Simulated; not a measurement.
Gas-phase electronic energies from the program, PBE0-D4/def2-TZVP geometries. CBS: MP2 limit from def2 TZ/QZ plus the TZ coupled-cluster correction, frozen cores. This one scheme is used for every species. DFT in def2-TZVPP. B3LYP here is the variant with VWN-RPA as its local correlation; programs differ in this. HSE06 is defined as in plane-wave codes. For Br outer-core shells are correlated without core-valence functions, which leaves a few kJ/mol of doubt a bond. Scalar relativity is left out up to krypton. Each species was taken in one conformer, which may not be the lowest.

Reaction (ligand exchange at the Al–N bond): `[NH2][Al]([F])[Br]` + CH₃NH₂ → `C[NH][Al]([F])[Br]` + NH₃

```
             level  ΔE (kcal/mol)  difference from CCSD(T)/CBS
       LDA (SPW92)           -0.1                         -0.1
            PBE-D4           -0.3                         -0.3
         revPBE-D4           -0.2                         -0.2
           BLYP-D4           -0.3                         -0.3
         r2SCAN-D4            0.1                          0.1
            B97M-V            0.1                          0.1
           PBE0-D4            0.1                          0.1
          B3LYP-D4           -0.1                         -0.1
        r2SCANh-D4            0.1                          0.1
        r2SCAN0-D4            0.3                          0.3
          HSE06-D4            0.0                          0.0
          BHLYP-D4            0.2                          0.2
      CAM-B3LYP-D4            0.3                          0.3
           ωB97M-V            0.2                          0.2
            B2PLYP            0.3                          0.3
          PBE-QIDH            0.2                          0.2
               PBE            0.2                          0.2
            revPBE            0.4                          0.4
              BLYP            0.5                          0.5
            r2SCAN            0.2                          0.2
              PBE0            0.5                          0.5
             B3LYP            0.7                          0.7
             HSE06            0.5                          0.5
             BHLYP            0.9                          0.9
         CAM-B3LYP            0.7                          0.7
           LC-ωPBE            0.8                          0.8
RPA@PBE/def2-TZVPP           -0.4                         -0.4
       HF/def2-SVP            1.2                          1.2
      MP2/def2-SVP           -0.2                         -0.2
     CCSD/def2-SVP            0.0                          0.0
  CCSD(T)/def2-SVP           -0.2                         -0.2
     HF/def2-TZVPP            1.4                          1.4
    MP2/def2-TZVPP           -0.3                         -0.3
SCS-MP2/def2-TZVPP           -0.1                         -0.1
   CCSD/def2-TZVPP            0.1                          0.1
CCSD(T)/def2-TZVPP           -0.2                         -0.2
     HF/def2-QZVPP            1.5                          1.5
    MP2/def2-QZVPP           -0.2                         -0.2
      HF/CBS(def2)            1.5                          1.5
     MP2/CBS(def2)           -0.2                         -0.2
       CCSD(T)/CBS            0.0                            0
```

Largest T1 diagnostic among the species: 0.010.

The D4 term adds −0.7 kcal/mol with B3LYP and −0.4 kcal/mol with PBE0; it sums over pairs of atoms, weighted by their polarisabilities, and B3LYP, whose exchange is more repulsive, gets the larger term. In def2-TZVPP, CCSD(T) changes the Hartree–Fock value by −1.6 kcal/mol (the triples alone add −0.3 kcal/mol) and MP2 changes it by −1.8 kcal/mol. Leaving LDA and LC-ωPBE aside and taking each functional with its dispersion term where it has one, the values spread over 0.6 kcal/mol, from BLYP-D4 to B2PLYP.

CCSD(T)/CBS has its own doubt, a few kJ/mol and more with outer-core shells, so smaller differences from it don't rank the levels.

Wall-clock times of runs on species here (4 to 9 atoms): BLYP-D4/def2-TZVPP single point (4 runs), 0.46 to 2.1 s each on 2 to 4 threads; BHLYP-D4/def2-TZVPP single point (4 runs), 0.97 to 3.8 s each on 2 to 4 threads; B3LYP-D4/def2-TZVPP single point (4 runs), 0.83 to 4.3 s each on 2 to 4 threads; r2SCAN-D4/def2-TZVPP single point (4 runs), 1.4 to 4.1 s each on 2 to 4 threads; CCSD(T)/def2-QZVPP single point, 10 s on 2 threads; PBE0-D4/def2-TZVP vibrational analysis (4 runs), 7.5 s to 3 min each on 2 to 4 threads. They ran on AMD EPYC 7R13 or virtual AMD Turin (where recorded). Some hosts were shared with other jobs. The program was a development build.
